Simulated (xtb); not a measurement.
xtb input (GFN2-xTB):

```bash
xtb mol.xyz --gfn 2 --ohess tight --chrg 0 --uhf 0
```
mol.xyz:
```
3

Se     0.00367293     0.00712227     0.98541866
Br     0.76962688    -1.58244200    -0.52618888
Br    -0.82467526     1.60192530    -0.43980989
```

End of the output:

```
   ------------------------------------------------------------------------
    298.15    0.542475E-02    0.688990E-02    0.362784E-01   -0.293885E-01
   ------------------------------------------------------------------------

         :::::::::::::::::::::::::::::::::::::::::::::::::::::
         ::                  THERMODYNAMIC                  ::
         :::::::::::::::::::::::::::::::::::::::::::::::::::::
         :: total free energy         -11.429886357158 Eh   ::
         ::.................................................::
         :: total energy              -11.400497899870 Eh   ::
         :: zero point energy           0.001465146257 Eh   ::
         :: G(RRHO) w/o ZPVE           -0.030853603546 Eh   ::
         :: G(RRHO) contrib.           -0.029388457288 Eh   ::
         :::::::::::::::::::::::::::::::::::::::::::::::::::::

optimized geometry written to: xtbopt.xyz

           -------------------------------------------------
          | TOTAL ENERGY              -11.400497899870 Eh   |
          | TOTAL ENTHALPY            -11.393607999975 Eh   |
          | TOTAL FREE ENERGY         -11.429886357158 Eh   |
          | GRADIENT NORM               0.000194289446 Eh/α |
          | HOMO-LUMO GAP               2.629514335282 eV   |
           -------------------------------------------------

------------------------------------------------------------------------
------------------------------------------------------------------------
 total:
 SCF:
 ANC optimizer:
 analytical hessian:
```
